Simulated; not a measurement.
```yaml
crystal:
  periodic: [false, false, false]
  atoms:
    - {symbol: Sm, position_ang: [0.095618, -0.178626, 0.025350]}
    - {symbol: C, position_ang: [2.287565, 0.062156, 0.565611]}
    - {symbol: Si, position_ang: [2.740149, 0.123193, -1.056080]}
    - {symbol: H, position_ang: [2.497972, 0.911778, 1.079756]}
    - {symbol: H, position_ang: [2.655072, -0.742562, 1.064861]}
    - {symbol: H, position_ang: [1.500838, -0.094279, -1.752629]}
    - {symbol: H, position_ang: [3.141300, 1.343269, -1.547420]}
    - {symbol: H, position_ang: [3.531147, -0.881666, -1.564777]}
    - {symbol: C, position_ang: [-1.041400, 1.717652, 0.066500]}
    - {symbol: Si, position_ang: [-1.411779, 2.307825, 1.624482]}
    - {symbol: H, position_ang: [-0.479978, 2.401401, -0.441676]}
    - {symbol: H, position_ang: [-1.900314, 1.565463, -0.461989]}
    - {symbol: H, position_ang: [-2.174632, 1.380559, 2.312880]}
    - {symbol: H, position_ang: [-0.249090, 2.472305, 2.357769]}
    - {symbol: H, position_ang: [-2.092847, 3.509347, 1.697388]}
    - {symbol: C, position_ang: [-1.179286, -2.002901, 0.470008]}
    - {symbol: Si, position_ang: [-1.325920, -2.365693, -1.167717]}
    - {symbol: H, position_ang: [-0.707001, -2.719802, 1.010778]}
    - {symbol: H, position_ang: [-2.059548, -1.758936, 0.912133]}
    - {symbol: H, position_ang: [-2.557673, -2.198091, -1.754748]}
    - {symbol: H, position_ang: [-0.543821, -1.340145, -1.806679]}
    - {symbol: H, position_ang: [-0.726356, -3.512248, -1.633819]}
basis:
  gaussian: {orbitals: def2-mTZVP}
magnetization: {spin_polarized: true, initial_magnetization: 5}
hamiltonian: {xc: {name: HF}}
correlation: {method: rpa}
accuracy: high
scf: {omitted_lower_state_checks: [starts]}
```

```sh
$ dft run in.yaml --threads 4 --pin off --events-out ev --progress --plain --max-ram 6963MiB
```

Shortened log:

```
Functional definition: HF
basis functions trapped inside cores are left out: 1
5010 factors; integrals over basis functions are off by at most 4.4e-8 eV
mean field evaluation 1: about -44674.1412 eV, gradient 1.8e2 eV
mean field evaluation 2: about -44674.1650 eV, gradient 1.8e2 eV
mean field evaluation 4: about -44661.2235 eV, gradient 2.5e2 eV
mean field evaluation 8: about -44763.8272 eV, gradient 3.1e0 eV
mean field evaluation 16: about -44764.0600 eV, gradient 2.4e-1 eV
mean field evaluation 32: about -44764.1787 eV, gradient 1.2e-4 eV
mean field -44764.17867155 eV, -1645.0532239295 hartree, gradient 2.0e-8 eV, S^2 8.759790; 0 other end points of the search recorded, 0 dependent functions left out
22 core orbitals not correlated, not the lowest: weight in the atoms' cores, before any rotation towards them, 1.000 or more for the frozen orbitals, at most 0.000 for the correlated occupied ones
reference -44764.17867155 eV, -1645.0532239295 hartree; 35, 30 occupied and 179, 184 virtual orbitals, 5010 factors
Total energy: -44808.78608294 eV, -1646.6925160620 hartree
Checks for a lower state left out: starts
```

Run time 62 s (4 threads of AMD EPYC 9R45 on a shared host), peak host memory 3.3 GiB.

In the def2 sets Sm takes a core potential; there is no spin–orbit coupling. Correlated methods freeze 22 core orbitals; core or outer-core shells of Sm are correlated, in sets that lack core-valence functions. With an open 4f shell the SCF may have ended on a state above the lowest.
